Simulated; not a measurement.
Species: No+. Configuration: [Rn] 5f14 7s1. Method: scalar-relativistic Kohn-Sham, PBE, spin-unpolarised, spherical densities, point nucleus; computed with a radial shooting solver on a logarithmic mesh with Libxc functionals.

X-ray form factor f0, the Fourier transform of the density (f0(0) = 101):

sin(theta)/lambda (1/angstrom),f0 (electrons)
0.05,99.843
0.1,96.766
0.15,92.531
0.2,87.746
0.25,82.798
0.3,77.948
0.4,69.140
0.5,61.820
0.6,55.826
0.8,46.678
1,40.024
1.25,33.773
1.5,28.765
2,20.999

Cost: the run behind this took 0.3 s of wall time on one thread (processor not recorded).
